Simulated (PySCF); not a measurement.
# Electron correlation in Po (polonium, neutral)

[Xe] 4f14 5d10 6s2 6p3 7s1, high-spin 5S determinant (an excited configuration). All numbers are calculated (PySCF 2.14, scalar relativity through the core potential, in aug-cc-pwCVTZ-PP with ECP60MDF). Frozen: 5s2 5p6 5d10; 6 electrons correlated.

```csv
level,correlation energy (mhartree)
CCSD,-77.20
(T),-2.64
CCSD(T),-79.84
```

Diagnostics: T1 = 0.010, D1 = 0.0351, largest double amplitude 0.031.

Is a single reference adequate?

Yes, within this model without spin-orbit coupling: T1 lies below 0.03 and no double amplitude reaches 0.07.

Spin-orbit coupling is strong in this species, so the high-spin LS determinant is a model state.
